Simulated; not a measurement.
The numbers below are computed, except where a source is named.
All-electron atom: U65+ in [Ar] 3d9. Code: a radial shooting solver on a logarithmic mesh with Libxc functionals. Model: Dirac Kohn-Sham, PBE, spin-unpolarised, spherical densities, point nucleus; open shells are shared between the two j in proportion to 2j + 1.

Normalised radial functions P(r) = r R(r) (large component), r in bohr:

| r | 3p3/2 | 3d3/2 |
|---|---|---|
| 0.001046 | 0.0133 | 0.0003 |
| 0.001452 | 0.0242 | 0.0007 |
| 0.001999 | 0.0430 | 0.0014 |
| 0.002775 | 0.0769 | 0.0028 |
| 0.003821 | 0.1338 | 0.0059 |
| 0.005305 | 0.2314 | 0.0127 |
| 0.007364 | 0.3892 | 0.0277 |
| 0.01014 | 0.6223 | 0.0589 |
| 0.01408 | 0.9522 | 0.1261 |
| 0.01939 | 1.3321 | 0.2582 |
| 0.02691 | 1.6598 | 0.5145 |
| 0.03706 | 1.6778 | 0.9425 |
| 0.05145 | 1.0652 | 1.5878 |
| 0.07142 | -0.3130 | 2.3272 |
| 0.09836 | -1.9359 | 2.8145 |
| 0.1365 | -2.8277 | 2.6529 |
| 0.188 | -2.3041 | 1.7900 |
| 0.261 | -1.0387 | 0.7465 |
| 0.3595 | -0.2350 | 0.1685 |
| 0.499 | -0.0194 | 0.0148 |

3p3/2: eigenvalue -8159.8 eV, 1 radial node at r = 0.0671 bohr, <r> = 0.151 bohr, 90 % of the charge inside 0.225 bohr. 3d3/2: eigenvalue -7678.3 eV, 0 radial nodes, <r> = 0.130 bohr, 90 % of the charge inside 0.200 bohr.

Time and hardware: the calculation behind this took 0.07 s on one thread (processor not recorded).
